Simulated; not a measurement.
Computed with an electronic-structure code on PBE0-D4/def2-TZVP structures; ΔE is electronic, products minus reactants. CBS: MP2 limit from def2 TZ/QZ plus the TZ coupled-cluster correction, frozen cores. DFT in def2-TZVPP. B3LYP here is the variant with VWN-RPA as its local correlation; programs differ in this. HSE06 is defined as in plane-wave codes. Each species was taken in one conformer, which may not be the lowest.

Consider the redistribution: `B[SiH](B)O` + `C=CS[SiH3]` → `BSC=C` + `B[SiH](O)[SiH3]`.

(1) Is it downhill or uphill in electronic energy at CCSD(T)/CBS, and by how much? (Best estimate.)

(2) What do these levels give: r2SCAN-D4, PBE0-D4, r2SCAN0-D4, BLYP, B3LYP, r2SCAN0, HSE06, BHLYP, LC-ωPBE, MP2/def2-SVP, CCSD/def2-SVP, SCS-MP2/def2-QZVPP? (Estimate.)

Largest T1 diagnostic among the species: 0.014.

## Answers

(1) Computed: Downhill: ΔE = -76.0 kJ/mol.

(2) The program gave: r2SCAN-D4 -83.5, PBE0-D4 -83.8, r2SCAN0-D4 -81.0, BLYP -83.0, B3LYP -80.2, r2SCAN0 -81.0, HSE06 -84.1, BHLYP -74.5, LC-ωPBE -77.7, MP2/def2-SVP -88.6, CCSD/def2-SVP -85.7, SCS-MP2/def2-QZVPP -72.1 kJ/mol.

From PBE to PBE0 (25 % exact exchange), in def2-TZVPP and without D4, ΔE moves by +4.6 kJ/mol. In def2-TZVPP, CCSD(T) changes the Hartree–Fock value by −15.9 kJ/mol (the triples alone add −3.6 kJ/mol) and MP2 changes it by −15.2 kJ/mol.

Wall times of runs on species here (9 to 11 atoms): LC-wPBE/def2-TZVPP single point (3 runs), 2.4 to 6 s each; PBE0-D4/def2-TZVP vibrational analysis (4 runs), 1.8 to 3.6 min each. They ran on 2 threads of various AMD EPYC, Arm Neoverse and Intel Xeon processors (where recorded). Some hosts were shared, and the program was a development build.
